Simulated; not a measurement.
Neutral actinium, configuration [Rn] 7s2 7p1 (not the ground configuration). Method: scalar-relativistic Kohn-Sham, PBEsol, spin-polarised, spherical densities, finite nucleus; open shells are filled with parallel spins first (spin-orbit coupling, left out, can overturn this in heavy ions); Fermi nuclear charge, rms radius 5.6697 fm; computed with a radial shooting solver on a logarithmic mesh with Libxc functionals.

Radial electron density D(r) = 4 pi r^2 rho(r):

```
   r/bohr * D(r) (the largest magnitude, 172, reaches the edge; | marks zero)
0.0007831 |   *
 0.001096 |      *
 0.001521 |         *
 0.002112 |              *
 0.002932 |                     *
 0.004102 |                            *
 0.005695 |                                   *
 0.007905 |                                       *
  0.01097 |                                       *
  0.01536 |                                    *
  0.02132 |                                    *
  0.02959 |                                             *
  0.04141 |                                                      *
  0.05749 |                                                  *
   0.0798 |                                           *
   0.1108 |                                                  *
    0.155 |                                             *
   0.2152 |                               *
   0.2987 |                                    *
   0.4147 |                         *
   0.5803 |            *
   0.8056 |         *
    1.118 |    *
    1.552 |  *
    2.172 |*
    3.016 *
    4.186 *
    5.858 *
    8.132 *
    11.29 *
    15.67 *
```

D(r) has 4 maxima, at r = 0.00913, 0.0445, 0.124, 0.308 bohr, and minima at 0.0182, 0.0785, 0.220 bohr, inside which lie 1.85, 10.89, 30.13 electrons.

Cost: the calculation behind this took 0.25 s of wall time on one thread (processor not recorded).
